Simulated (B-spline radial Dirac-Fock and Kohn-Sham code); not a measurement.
## Neutral actinium: differential elastic cross section for electrons at 100 keV

These are calculated numbers from a radial finite-basis atomic code; the model is relativistic (Dirac) partial waves in the static field of the Dirac-Fock atom with Furness-McCarthy exchange, without polarisation or absorption potentials.

Input file task.json (cfg lists n, l and occupation; rrms is the nuclear radius in fm):

```json
{"items": [{
  "Z": 89,
  "q": 0,
  "cfg": [[1, 0, 2], [2, 0, 2], [2, 1, 6], [3, 0, 2], [3, 1, 6], [3, 2, 10], [4, 0, 2], [4, 1, 6], [4, 2, 10], [4, 3, 14], [5, 0, 2], [5, 1, 6], [5, 2, 10], [6, 0, 2], [6, 1, 6], [6, 2, 1], [7, 0, 2]],
  "A": 227,
  "rrms": 5.6697,
  "do": "elastic",
  "energies": [[100000, 0]],
  "theta": [0, 1, 2, 3, 5, 7, 10, 15, 20, 25, 30, 40, 50, 60, 70, 80, 90, 100, 110, 120, 130, 140, 150, 160, 170, 180]
}]}
```

Run with: `python xray2_run.py task.json out`

```
θ (°)  dσ/dΩ (Å²/sr)  Sherman function
    0            516             0.000
    1           60.3             0.000
    2           12.1             0.000
    3           3.97             0.000
    5          0.857             0.000
    7          0.294             0.000
   10         0.0918             0.000
   15         0.0234             0.002
   20        0.00847             0.008
   25        0.00387             0.018
   30        0.00206             0.029
   40       0.000776             0.046
   50       0.000385             0.033
   60       0.000229            -0.019
   70       0.000153            -0.102
   80       0.000110            -0.201
   90       8.38e-05            -0.301
  100       6.68e-05            -0.387
  110       5.52e-05            -0.450
  120       4.72e-05            -0.479
  130       4.16e-05            -0.472
  140       3.77e-05            -0.429
  150       3.51e-05            -0.352
  160       3.33e-05            -0.250
  170       3.24e-05            -0.130
  180       3.20e-05             0.000
```

The total elastic cross section is 0.316 Å², the first transport cross section 0.00179 Å² and the second, weighted with (3/2) sin²θ, 0.00384 Å². The mean deflection is ⟨1 − cos θ⟩ = 0.00567, and 0.10 % of the collisions scatter beyond 90°.

Phase shifts modulo π (rad) for κ = −1 to −5: 1.483, 0.221, -0.401, -0.801, -1.089.
